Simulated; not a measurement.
`O[Si](O)(O)CF` + H₂ → `O[SiH](O)CF` + H₂O  (hydrogenolysis of the Si–O bond)

Calculated with an electronic-structure code (gas phase, PBE0-D4/def2-TZVP geometries, no zero-point term in ΔE). CCSD(T)/CBS adds triple-zeta CCSD(T) − MP2 to the extrapolated MP2 energy (def2 sets, frozen cores). This one scheme is used for every species. DFT in def2-TZVPP. B3LYP here is the variant with VWN-RPA as its local correlation; programs differ in this. One conformer a species, not always the lowest.

`O[Si](O)(O)CF`:

```xyz
11

O     0.146    1.607    0.709
Si    0.447    0.179   -0.031
O     1.523   -0.644    0.887
O     1.096    0.305   -1.520
C    -1.200   -0.693   -0.300
F    -2.099   -0.322    0.708
H    -0.776    1.822    0.857
H     1.553   -0.411    1.816
H     2.051    0.349   -1.583
H    -1.640   -0.411   -1.262
H    -1.102   -1.782   -0.283
```

H₂:

Z-matrix (Å, degrees):
```
H
H 1 0.746
```

`O[SiH](O)CF`:

Z-matrix (Å, degrees):
```
Si
O 1 1.634
C 1 1.892 2 111.6
O 1 1.640 2 109.6 3 -118.0
H 1 1.480 2 105.5 3 120.5
H 2 0.958 1 117.8 3 76.3
F 3 1.403 1 108.2 2 -163.5
H 3 1.096 1 111.8 2 -45.1
H 3 1.094 1 113.2 2 76.9
H 4 0.960 1 116.1 2 151.6
```

H₂O:

```xyz
3

O     0.345    0.181    0.005
H    -0.230    0.000    0.752
H    -0.115   -0.181   -0.756
```

Q: Is it downhill or uphill in electronic energy at CCSD(T)/CBS, and by how much? (Best estimate.)

A: the program gave: Uphill: ΔE = +101.4 kJ/mol.

Q: What do these levels give: r2SCAN-D4, ωB97X-V, B3LYP, MP2/def2-TZVPP, SCS-MP2/def2-TZVPP, HF/CBS(def2)? (Best estimate.)

A: Computed: r2SCAN-D4 109.7, ωB97X-V 102.8, B3LYP 97.4, MP2/def2-TZVPP 106.6, SCS-MP2/def2-TZVPP 102.9, HF/CBS(def2) 97.2 kJ/mol.

Largest T1 diagnostic among the species: 0.012.

In def2-TZVPP, CCSD(T) changes the Hartree–Fock value by +5.2 kJ/mol (the triples alone add +2.1 kJ/mol) and MP2 changes it by +9.4 kJ/mol. The D4 term adds +6.9 kJ/mol with B3LYP and +3.7 kJ/mol with PBE0; it sums over pairs of atoms, weighted by their polarisabilities, and B3LYP, whose exchange is more repulsive, gets the larger term.

Wall-clock times of runs on species here (2 to 11 atoms): PBE0-D4/def2-TZVP vibrational analysis (2 runs), 0.15 to 0.8 s each on 2 threads; PBE0-D4/def2-TZVPP single point (4 runs), 0.05 to 3.4 s each on 2 to 4 threads; r2SCAN-D4/def2-TZVPP single point (4 runs), 0.2 to 5 s each on 2 to 4 threads; wB97X-V/def2-TZVPP single point (4 runs), 0.15 to 8.5 s each on 2 to 4 threads; PBE0-D4/def2-TZVP relaxation (4 runs), 0.15 to 62 s each on 2 to 4 threads; CCSD(T)/def2-TZVPP single point (4 runs), 0.1 s to 5.7 min each on 2 to 4 threads. The processor was Arm Neoverse V1 (where recorded). Some hosts were shared, so the times are rough. The program was a development build.
